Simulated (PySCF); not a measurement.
Compound: C₃H₇BBrN.
SMILES: `C(CNBBr)=C`

Torsions of this conformer, `[CH2:1]=[CH:2][CH2:3][NH:4][BH:5][Br:6]`: C1–C2–C3–N4 7°, C2–C3–N4–B5 -116°, C3–N4–B5–Br6 179°.

The closed-shell ground state was solved at several levels (PySCF, density fitting, gas phase). One conformer (not necessarily the lowest) at the GFN2-xTB geometry, without solvent, vibrations or thermal averaging. Relativistic effects, spin–orbit coupling among them, are left out although an element past zinc is present.

```tsv
level	basis functions	HOMO (eV)	LUMO (eV)	gap (eV)	dipole (D)
B3LYP/pcJ-1 (pcSseg-1 on Br)	246	-7.38	-0.06	7.32	2.84
PBE0/pcSseg-1	161	-7.66	0.14	7.80	2.90
```

(1) Estimate the row for CAM-B3LYP/def2-SVPD, a basis of 197 functions; the other rows only guide the guess.

(2) Over all these levels, which gives the widest orbital gap and which the narrowest?

(3) How far do the dipole and the HOMO energy spread over the levels?

## Answers

(1) HOMO -9.01 eV, LUMO 1.02 eV, gap 10.03 eV, dipole 2.91 D.

(2) CAM-B3LYP/def2-SVPD (range-separated hybrid) has the widest, 10.03 eV, and B3LYP/pcJ-1 (pcSseg-1 on Br) (global hybrid, 20 % exact exchange) the narrowest, 7.32 eV. Functional and basis both differ between the two, so the spread mixes both effects.

(3) The dipole runs from 2.84 to 2.91 D (mean 2.88 D) and the HOMO from -9.01 to -7.38 eV.

Cost: 3 timed runs behind this (inputs of 13 atoms) took 43 s to 1.8 min of wall time each, on one thread of Arm Neoverse N1. For example: PBE0/pcSseg-1 NMR shielding, 43 s; TDDFT CAM-B3LYP/def2-SVPD, 77 s. Each time covers all that its run computed. The hosts were shared, so the times are rough.
